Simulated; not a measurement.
Cl2FHSi (`F[SiH](Cl)Cl`). The species carries charge 0 and has multiplicity 1.

```xyz
5

F    -0.287    1.248   -0.991
Si   -0.103   -0.008   -0.049
Cl    0.187    0.650    1.843
Cl    1.512   -1.049   -0.682
H    -1.309   -0.842   -0.120
```

(1) List the harmonic frequencies (cm⁻¹, unscaled) at PBE0-D4/def2-TZVP. (Best estimate.)

(2) Is this a minimum?

(3) Give the ideal-gas thermochemistry at 298.15 K and 1 bar (rigid rotor, harmonic oscillator; point group Cs, symmetry number 1).

(4) And at 400, 500, 600, 800 and 1000 K?

(5) Rotational constants (cm⁻¹)?

Answers

(1) The program gave: 180, 241, 303, 534, 615, 815, 819, 932, 2316.

(2) Yes, all 9 modes are real.

(3) Zero-point energy 40.4 kJ/mol; H(298) − E = 55.7 kJ/mol; entropy 311.5 J/(mol·K), of which translation 168.5, rotation 113.6, vibration 29.5; G(298) − E = -37.2 kJ/mol.

(4) 
| T (K) | H − E (kJ/mol) | S (J/mol/K) | G − E (kJ/mol) |
| --- | --- | --- | --- |
| 400 | 63.5 | 333.9 | -70.1 |
| 500 | 71.9 | 352.5 | -104.4 |
| 600 | 80.7 | 368.7 | -140.5 |
| 800 | 99.4 | 395.5 | -217.0 |
| 1000 | 118.9 | 417.3 | -298.4 |

(5) 0.1609, 0.08143, 0.05845.

Wall-clock times of runs on this molecule (5 atoms): PBE0-D4/def2-TZVP relaxation, 12 s; PBE0-D4/def2-TZVP vibrational analysis, 53 s. They ran on 2 threads (processor not recorded). The program was a development build.
